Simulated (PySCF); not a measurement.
W(CO)6, C6O6W (singlet state).
Bonds: W1–C2, W1–C4, W1–C6, W1–C8, W1–C10, W1–C12, C2–O3, C4–O5, C6–O7, C8–O9, C10–O11, C12–O13.

The calculation used PySCF, PBE0-D3(BJ)/def2-SVP geometry optimisation, gas phase, def2 core potentials past Kr.

Problem. How far are the bound atoms from W1?

Solution. 6 atoms: C10 2.072 Å, C8 2.072 Å, C4 2.072 Å, C2 2.072 Å, C6 2.073 Å, C12 2.073 Å. The nearest atom not counted as bound is O11, at 3.21 Å (others tie with it).

Problem. List the angles at W1.

Solution. 
| angle | degrees | distance of the outer atoms (Å) |
| --- | --- | --- |
| C10–W1–C12 | 180.0 | 4.14 |
| C6–W1–C8 | 180.0 | 4.14 |
| C2–W1–C4 | 179.9 | 4.14 |
| C8–W1–C10 | 90.1 | 2.93 |
| C6–W1–C12 | 90.1 | 2.93 |
| C4–W1–C12 | 90.1 | 2.93 |
| C4–W1–C6 | 90.0 | 2.93 |
| C2–W1–C8 | 90.0 | 2.93 |
| C2–W1–C10 | 90.0 | 2.93 |
| C2–W1–C6 | 90.0 | 2.93 |
| C2–W1–C12 | 90.0 | 2.93 |
| C4–W1–C10 | 90.0 | 2.93 |
| C4–W1–C8 | 89.9 | 2.93 |
| C8–W1–C12 | 89.9 | 2.93 |
| C6–W1–C10 | 89.8 | 2.93 |

Problem. What is the shape at W1?

Solution. Octahedral: the three widest angles are 180.0°, 180.0° and 179.9°, the others run from 89.8° to 90.1°.

Problem. What are the other bond lengths?

Solution. C2–O3 and 5 like bonds 1.142 Å.

Problem. Give some angles away from the centre.

Solution. W1–C2–O3 179.8°.

Problem. What are the rotational constants (commonest isotopes, rigid rotor)?

Solution. A = 583.5, B = 582.9, C = 582.1 MHz: a spherical top.

Point group: Oh (tolerance 0.08 Å). Charge 0, singlet. Whether it is a minimum is left open (no frequencies).

Timing: the PBE0-D3(BJ)/def2-SVP geometry optimisation behind this (13 atoms in its input) took 3 min (wall time) on 2 threads of Arm Neoverse V2, with a peak memory of 0.96 GiB. The host was shared, so the time is rough.
